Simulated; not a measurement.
Ac36+, configuration [Kr] 4d10 4f7.

All-electron calculation, scalar-relativistic Kohn-Sham, exchange-only LDA, spin-polarised, spherical densities, point nucleus; open shells are filled with parallel spins first (spin-orbit coupling, left out, can overturn this in heavy ions). Program: a radial shooting solver on a logarithmic mesh with Libxc functionals.

Energy parts (eV):
| part | energy |
|---|---|
| total | -679746.10 |
| kinetic | 792621.55 |
| electron-nucleus | -1642914.10 |
| Hartree | 180681.74 |
| exchange | -10135.29 |

Orbitals (lengths in bohr, moments of r in powers of bohr; r(max) is where P^2 peaks; r(90%) holds 90 % of the orbital's charge):
1s down: occ. 1; eigenvalue (eV) -108367.8; r(90%) 0.0264; <r^4> 2.329e-07; <r^2> 0.0002870; r(max) 0.008610
1s up: occ. 1; eigenvalue (eV) -108367.7; r(90%) 0.0264; <r^4> 2.329e-07; <r^2> 0.0002870; r(max) 0.008610
2s up: occ. 1; eigenvalue (eV) -21079.56; r(90%) 0.0939; <r^4> 0.00003242; <r^2> 0.004307; r(max) 0.05079
2s down: occ. 1; eigenvalue (eV) -21078.94; r(90%) 0.0939; <r^4> 0.00003241; <r^2> 0.004307; r(max) 0.05078
2p up: occ. 3; eigenvalue (eV) -17911.70; r(90%) 0.0909; <r^4> 0.00002864; <r^2> 0.003791; r(max) 0.04303
2p down: occ. 3; eigenvalue (eV) -17911.16; r(90%) 0.0909; <r^4> 0.00002863; <r^2> 0.003791; r(max) 0.04303
3s up: occ. 1; eigenvalue (eV) -6231.007; r(90%) 0.227; <r^4> 0.001134; <r^2> 0.02747; r(max) 0.1434
3s down: occ. 1; eigenvalue (eV) -6220.593; r(90%) 0.227; <r^4> 0.001130; <r^2> 0.02741; r(max) 0.1433
3p up: occ. 3; eigenvalue (eV) -5342.815; r(90%) 0.237; <r^4> 0.001315; <r^2> 0.02905; r(max) 0.1453
3p down: occ. 3; eigenvalue (eV) -5332.002; r(90%) 0.236; <r^4> 0.001309; <r^2> 0.02899; r(max) 0.1452
3d up: occ. 5; eigenvalue (eV) -4537.935; r(90%) 0.222; <r^4> 0.001005; <r^2> 0.02408; r(max) 0.1185
3d down: occ. 5; eigenvalue (eV) -4529.402; r(90%) 0.222; <r^4> 0.0009979; <r^2> 0.02400; r(max) 0.1184
4s up: occ. 1; eigenvalue (eV) -2436.995; r(90%) 0.465; <r^4> 0.02031; <r^2> 0.1201; r(max) 0.3146
4s down: occ. 1; eigenvalue (eV) -2422.222; r(90%) 0.465; <r^4> 0.02043; <r^2> 0.1204; r(max) 0.3147
4p up: occ. 3; eigenvalue (eV) -2132.052; r(90%) 0.496; <r^4> 0.02620; <r^2> 0.1355; r(max) 0.3324
4p down: occ. 3; eigenvalue (eV) -2118.175; r(90%) 0.497; <r^4> 0.02640; <r^2> 0.1359; r(max) 0.3326
4d up: occ. 5; eigenvalue (eV) -1820.634; r(90%) 0.514; <r^4> 0.02960; <r^2> 0.1411; r(max) 0.3314
4d down: occ. 5; eigenvalue (eV) -1806.927; r(90%) 0.516; <r^4> 0.02991; <r^2> 0.1418; r(max) 0.3318
4f up: occ. 7; eigenvalue (eV) -1502.826; r(90%) 0.502; <r^4> 0.02601; <r^2> 0.1266; r(max) 0.2802
4f down: occ. 0; eigenvalue (eV) -1487.220; r(90%) 0.504; <r^4> 0.02652; <r^2> 0.1276; r(max) 0.2809

The highest occupied level is 4f up at -1502.8 eV. For comparison, the ionisation energy in NIST's Atomic Spectra Database is 1530 eV (theoretical). In exact Kohn-Sham theory the highest level is minus the ionisation energy, but local and semilocal functionals leave it too shallow, through self-interaction and a potential that decays too fast; potentials with the right tail come closer. Spin moment in Bohr magnetons: 7. Summed over all electrons, <r^2> = 3.857 bohr^2, which gives a Langevin (diamagnetic) susceptibility term of -3.05 x 10^-6 cm^3/mol. The density falls to 0.001 e/bohr^3 at r = 1.05 bohr.

Time and hardware: the calculation behind this took 0.22 s of wall time on one thread (processor not recorded).
